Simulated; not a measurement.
Input:

Input:
```yaml
crystal:
  periodic: [false, false, false]
  atoms:
    - {symbol: Pb, position_ang: [-0.00000000, -0.00000000, -0.42772181]}
    - {symbol: Cl, position_ang: [0.00000000, 0.00000000, 2.06312872]}
basis:
  gaussian:
    orbitals: def2-TZVPD
hamiltonian:
  xc: {name: wB97X-V}
magnetization: {spin_polarized: true, initial_magnetization: 1}
output: {forces: true}
```

Q: What final total energy does it print?

A: -653.02387 Eh (wB97X-V/def2-TZVPD). The basis has 102 functions.
